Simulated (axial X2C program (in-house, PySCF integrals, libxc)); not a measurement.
## Working with the constants of RfH⁺

A bond curve at the CCSD(T) level, two-component, was computed with an in-house all-electron X2C program for linear molecules (integrals from PySCF) (basis Rf dyall-cv3z [15s16p12d9f4g], H dyall-v3z [6s2p1d] (cores contracted in-house)) for the state Ω = 0 (closed shell). Its fit gives Re = 1.8171 Å, ωe = 1863.1 cm⁻¹, ωexe = 24.3 cm⁻¹ and αe = 1.042e-01 cm⁻¹; the masses are 267.0000 and 1.0078 u. Two-component means X2C with spin–orbit coupling and atomic mean-field Coulomb and Gaunt terms.

Correlated methods: 4 electrons correlated (number of frozen shells: Rf 6 s, 5 p, 3 d, 2 f; H none), 278 virtual spin orbitals or spinors in MP2, 88 natural virtuals in coupled cluster.

Problem. Find the reduced mass, Be and the force constant.

Solution. From the CCSD(T) values: μ = 1.0040 u. Be = 16.8576/(μ Re²) = 5.085 cm⁻¹. k = 5.8918×10⁻⁷ μ ωe² = 2.05 mdyn/Å.

Problem. Where do the fundamental and the first overtone lie?

Solution. ν(1←0) = ωe − 2ωexe = 1814.5 cm⁻¹; ν(2←0) = 2ωe − 6ωexe = 3580.4 cm⁻¹.

Problem. Give B0, the J = 1←0 line in GHz and the most populated J at 300 K (kT = 208.5 cm⁻¹).

Solution. B0 = Be − αe/2 = 5.033 cm⁻¹; 2B0 = 301.8 GHz; J(max) ≈ √(kT/2B0) − 1/2 = 4.1, so J = 4.

Problem. Scale the constants to the deuteride (D 2.0141 u) within the Born–Oppenheimer picture.

Solution. ρ = √(μH/μD) = 0.7087; ωe = 1320.4, ωexe = 12.2, Be = 2.554 cm⁻¹; the zero-point energy falls by 268 cm⁻¹.

Problem. A Morse curve ties αe to the other constants (Pekeris). How well does that hold?

Solution. αe(Morse) = 6Be²/ωe × (√(ωexe/Be) − 1) = 9.877e-02 cm⁻¹; the CCSD(T) curve gives 1.042e-01 cm⁻¹, a ratio of 0.95.

One determinant describes the state; a PBE0 search over occupations chose it and may have missed a lower one. CCSD and (T) use frozen natural virtuals with an MP2 correction for the truncation; (T) itself is uncorrected, so its De runs slightly low. With the outer-core shells frozen, correlated bond lengths of heavy atoms tend to come out a few hundredths of an ångström too long.

Time and hardware: the run behind this (2 atoms in its input) took 12 s (wall time) on one thread of Arm Neoverse V1. The host was shared, so the time is rough.
